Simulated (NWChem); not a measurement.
|  | SMILES | formula | geometry optimised at |
|---|---|---|---|
| A | Cl[SiH]1COC1 | C2H5ClOSi | B3LYP/6-31G* (spherical d) |
| B | C1O[Si@@H](C1)Cl | C2H5ClOSi | B3LYP/6-31G* (spherical d) |
| C | O=C[Si](O)(F)F | CH2F2O2Si | PBE0/def2-SVP |
| D | O[SiH2]C(=C)Cl | C2H5ClOSi | B3LYP/6-31G* (spherical d) |

### Question
Rank by dipole moment, lowest first, as NWChem gives it at CAM-B3LYP/def2-TZVP. Flexible species stand in one conformer each, which need not be the lowest.

### Answer
A (0.24 D), D (0.73 D), C (1.52 D), B (2.50 D)
